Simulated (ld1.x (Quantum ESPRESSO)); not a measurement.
promethium: RRKJ pseudisation with LDA (PZ), scalar-relativistic reference atom.

ld1.x (Quantum ESPRESSO) 7.5 was run on this input:

```
&input
   title='Pm', zed=61., rel=1, dft='PZ', iswitch=3,
   config='[Xe] 4f5 5d0 6s0 6p0',
   nld=4, rlderiv=3.50, eminld=-3.0, emaxld=5.0, deld=0.02
 /
 &inputp
   pseudotype=2, tm=.false., lloc=2,
   nlcc=.false.,
   file_pseudopw='Pm.UPF', file_wfcaegen='ae.wfc', file_wfcncgen='nc.wfc', file_beta='beta', file_chi='chi'
 /
4
6S  1  0   0.00   0.00  3.05  3.05  0.0
6P  2  1   0.00   0.00  3.20  3.20  0.0
4F  4  3   5.00   0.00  1.30  1.30  0.0
5D  3  2   0.00   0.00  0.65  0.65  0.0
 &test
   configts(1)='4f5 5d0 6s0 6p0'
 /
```

Command:

```bash
ld1.x < Pm.in > Pm.out
```

Output (shortened: banner, matrices, multipoles, cross overlaps and the repeated all-electron block are left out):

```
[... start of the log left out ...]

     normalization and overlap integrals

     s(1S/1S) =  1.000000  <r> =   0.0232  <r2> =    0.0007  r(max) =   0.0148
     s(2S/2S) =  1.000000  <r> =   0.0990  <r2> =    0.0116  r(max) =   0.0843
     s(2P/2P) =  1.000000  <r> =   0.0871  <r2> =    0.0093  r(max) =   0.0673
     s(3S/3S) =  1.000000  <r> =   0.2608  <r2> =    0.0777  r(max) =   0.2379
     s(3P/3P) =  1.000000  <r> =   0.2590  <r2> =    0.0777  r(max) =   0.2350
     s(4S/4S) =  1.000000  <r> =   0.5933  <r2> =    0.3973  r(max) =   0.5497
     s(4P/4P) =  1.000000  <r> =   0.6283  <r2> =    0.4491  r(max) =   0.5779
     s(3D/3D) =  1.000000  <r> =   0.2363  <r2> =    0.0657  r(max) =   0.1924
     s(5S/5S) =  1.000000  <r> =   1.4367  <r2> =    2.3220  r(max) =   1.2861
     s(5P/5P) =  1.000000  <r> =   1.6793  <r2> =    3.1976  r(max) =   1.4574
     s(4D/4D) =  1.000000  <r> =   0.6889  <r2> =    0.5511  r(max) =   0.6000
     s(4F/4F) =  1.000000  <r> =   1.0324  <r2> =    1.4419  r(max) =   0.6387
     s(5D/5D) =  1.000000  <r> =   2.5469  <r2> =    7.5248  r(max) =   2.0681
     s(6S/6S) =  1.000000  <r> =   3.5593  <r2> =   14.1564  r(max) =   3.2434
     s(6P/6P) =  1.000000  <r> =   4.3557  <r2> =   21.2819  r(max) =   3.9123

     ------------------------ End of All-electron run ------------------------

     --------------------- Generating NC pseudopotential ---------------------

      Generating local pot.: lloc=2, matching radius rcloc =   0.6500
     Message from routine compute phi:
     negative determinant

      ld=   0.119337 f2ae  0.454742 faenor  0.328911
           0        1260        1259   100.89961743505836

 %%%%%%%%%%%%%%%%%%%%%%%%%%%%%%%%%%%%%%%%%%%%%%%%%%%%%%%%%%%%%%%%%%%%%%%%%%%%%%
     Error in routine compute_chi (1):
     n is too large
 %%%%%%%%%%%%%%%%%%%%%%%%%%%%%%%%%%%%%%%%%%%%%%%%%%%%%%%%%%%%%%%%%%%%%%%%%%%%%%

     stopping ...
```

The run stopped because the Bessel-function wave could not be built (negative determinant in compute_phi), and the routine for χ then failed on it.

The run took about 0.1 s on one core of a shared server CPU.
